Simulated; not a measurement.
Trend from Ac4+ to Lr4+: ionisation energy by Delta-SCF between NIST ground configurations, and size. All-electron calculation, Dirac Kohn-Sham, PBE, spin-unpolarised, spherical densities, finite nucleus; open shells fill j = l - 1/2 first; Fermi nuclear charge, rms radius of each element as measured or else 0.836 A^(1/3) + 0.57 fm. Program: a radial shooting solver on a logarithmic mesh with Libxc functionals.

species,configuration,configuration of the ion,IE (eV),NIST (eV),kind,-e(HOMO) (eV),outermost,<r> outermost (bohr),r at 0.001 e/bohr^3 (bohr)
Ac4+,[Hg] 6p5,[Hg] 6p4,55.954,55,theory,50.290 (6p3/2),6p3/2,1.93,3.53
Th4+,[Rn],[Hg] 6p5,58.605,58,theory,52.766 (6p3/2),6p3/2,1.86,3.50
Pa4+,[Rn] 5f1,[Rn],45.629,44.3,theory,38.167 (5f5/2),6p3/2,1.82,3.47
U4+,[Rn] 5f2,[Rn] 5f1,47.601,46,theory,39.970 (5f5/2),6p3/2,1.79,3.44
Np4+,[Rn] 5f3,[Rn] 5f2,49.470,48,theory,41.671 (5f5/2),6p3/2,1.75,3.40
Pu4+,[Rn] 5f4,[Rn] 5f3,51.253,49,theory,43.287 (5f5/2),6p3/2,1.72,3.37
Am4+,[Rn] 5f5,[Rn] 5f4,52.960,50,theory,44.829 (5f5/2),6p3/2,1.69,3.33
Cm4+,[Rn] 5f6,[Rn] 5f5,54.598,51,theory,46.305 (5f5/2),6p3/2,1.66,3.30
Bk4+,[Rn] 5f7,[Rn] 5f6,54.501,56,theory,46.161 (5f7/2),6p3/2,1.64,3.27
Cf4+,[Rn] 5f8,[Rn] 5f7,55.975,52,theory,47.480 (5f7/2),6p3/2,1.61,3.23
Es4+,[Rn] 5f9,[Rn] 5f8,57.395,54,theory,48.748 (5f7/2),6p3/2,1.59,3.20
Fm4+,[Rn] 5f10,[Rn] 5f9,58.765,55,theory,49.969 (5f7/2),6p3/2,1.57,3.18
Md4+,[Rn] 5f11,[Rn] 5f10,60.089,54,theory,51.146 (5f7/2),6p3/2,1.55,3.15
No4+,[Rn] 5f12,[Rn] 5f11,61.368,60,theory,52.281 (5f7/2),6p3/2,1.53,3.12
Lr4+,[Rn] 5f13,[Rn] 5f12,62.606,56,theory,53.376 (5f7/2),6p3/2,1.51,3.09

Reference values: NIST Atomic Spectra Database (exp. = measured, semi-emp. = semi-empirical, theory = theoretical value adopted there). Spin polarisation and multiplet splitting are left out, so open shells lie too high by an amount that depends on their filling.

Beside tabulated values, note that spin-unpolarised runs miss the spin-polarisation part of the exchange energy of open shells.

Time and hardware: 30 timed runs behind this took 0.2 to 0.34 s of wall time each (median 0.25 s), on one thread (processor not recorded).
